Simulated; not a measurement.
Values are calculated unless marked as measured or tabulated.
Ionisation ladder of holmium, from Ho XXII to Ho XXVII. Each ion is in the ground configuration listed by NIST, and IE = E(next ion) - E(this ion). Level of theory: Dirac Kohn-Sham, PBE, spin-unpolarised, spherical densities, point nucleus; open shells fill j = l - 1/2 first (a radial shooting solver on a logarithmic mesh with Libxc functionals).

| species | configuration | E (hartree) | IE, Delta-SCF (eV) | -e(HOMO) (eV) | HOMO | IE, NIST (eV) | kind | error (eV) |
|---|---|---|---|---|---|---|---|---|
| Ho XXII | [Kr] 4d10 | -12462.3152 | 716.47 | 695.92 | 4d5/2 | 715 | theory | +1.5 |
| Ho XXIII | [Kr] 4d9 | -12435.9852 | 758.01 | 737.14 | 4d5/2 | 755 | theory | +3.0 |
| Ho XXIV | [Kr] 4d8 | -12408.1288 | 800.18 | 778.99 | 4d5/2 | 797 | theory | +3.2 |
| Ho XXV | [Kr] 4d7 | -12378.7226 | 842.98 | 821.48 | 4d5/2 | 842 | theory | +1.0 |
| Ho XXVI | [Kr] 4d6 | -12347.7436 | 886.39 | 864.59 | 4d5/2 | 885 | theory | +1.4 |
| Ho XXVII | [Kr] 4d5 | -12315.1692 | 930.41 | 908.30 | 4d5/2 | 929 | theory | +1.4 |

Reference values: NIST Atomic Spectra Database (exp. = measured, semi-emp. = semi-empirical, theory = theoretical value adopted there). The ionisation energy per charge of the ion left behind rises most, in proportion, at Ho XXIII ([Kr] 4d9), from 32.567 to 32.957 eV. Spin polarisation and multiplet splitting are left out, so open shells lie too high by an amount that depends on their filling.

Beside tabulated values, note that spin-unpolarised runs miss the spin-polarisation part of the exchange energy of open shells.

Timing: 7 timed runs behind this needed 0.12 to 3.6 s of wall time each (median 0.12 s), on one thread (processor not recorded).
